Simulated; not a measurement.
The same substitution along the group F, Cl, Br.

Computed with an electronic-structure code on PBE0-D4/def2-TZVP structures; ΔE is electronic, products minus reactants. CCSD(T)/CBS adds triple-zeta CCSD(T) − MP2 to the extrapolated MP2 energy (def2 sets, frozen cores). This one scheme is used for every species. Functionals use def2-TZVPP. For Br outer-core shells are correlated without core-valence functions, which leaves a few kJ/mol of doubt a bond. Scalar relativity is left out up to krypton. One conformer a species, not always the lowest.

```tsv
reaction	CCSD/CBS(def2) (kJ/mol)	B2PLYP (kJ/mol)	CCSD(T)/CBS(def2) (kJ/mol)
`CO[SiH](N)F` + `BS` → `BSC` + `N[SiH](O)F`	-51	-49	-53
`CO[SiH](N)Cl` + `BS` → `BSC` + `N[SiH](O)Cl`	-51	-49	-53
`CO[SiH](N)Br` + `BS` → `BSC` + `N[SiH](O)Br`	-50	-48	-52
```

Largest T1 diagnostic: 0.015, for `BS`.

Wall-clock times of runs on species here: PBE0-D4/def2-TZVP vibrational analysis (7 runs), 8 s to 2.7 min each. They ran on 2 to 4 threads of various AMD EPYC, Arm Neoverse and Intel Xeon processors (where recorded). Some shared hosts; development build.
